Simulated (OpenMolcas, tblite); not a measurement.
How methods differ on CH6FNSi (SMILES NC(F)[SiH3])

CH6FNSi: 10 atoms, total charge 0, spin state singlet. SMILES: `NC(F)[SiH3]`. The shape is that of a PBE0-D4/def2-TZVP optimisation. This is one conformer, not always the lowest.

Quantity: the HOMO–LUMO gap, in eV. The values are calculated.

```json
{"level": "IPEA1-xTB", "kind": "semi-empirical", "program": "tblite", "value (eV)": "5.47"}
{"level": "HF/cc-pVDZ", "kind": "Hartree–Fock", "program": "OpenMolcas", "value (eV)": "15.79", "CPU time": "16 s"}
{"level": "SVWN5/cc-pVDZ", "kind": "LDA", "program": "OpenMolcas", "value (eV)": "6.24", "CPU time": "68 s"}
{"level": "BLYP/cc-pVDZ", "kind": "GGA", "program": "OpenMolcas", "value (eV)": "6.29", "CPU time": "88 s"}
{"level": "r2SCAN/cc-pVDZ", "kind": "meta-GGA", "program": "OpenMolcas", "value (eV)": "7.12", "CPU time": "1.7 min"}
{"level": "PBE0/cc-pVDZ", "kind": "global hybrid", "program": "OpenMolcas", "value (eV)": "8.78", "CPU time": "80 s"}
{"level": "B2PLYP/cc-pVDZ", "kind": "double hybrid", "program": "OpenMolcas", "value (eV)": "11.36", "CPU time": "53 s"}
```

The values span 5.47 to 15.79 eV. Orbital gaps aren't excitation energies, and those of double hybrids come from the SCF part alone; they tend to grow with the share of exact exchange. CPU times are rough (shared hosts, several kinds of processor): they show what a rung costs within a factor of a few.

Hardware for the timed runs behind this: one thread of AMD EPYC 7R43 (Zen 3). The machines were shared with other jobs.
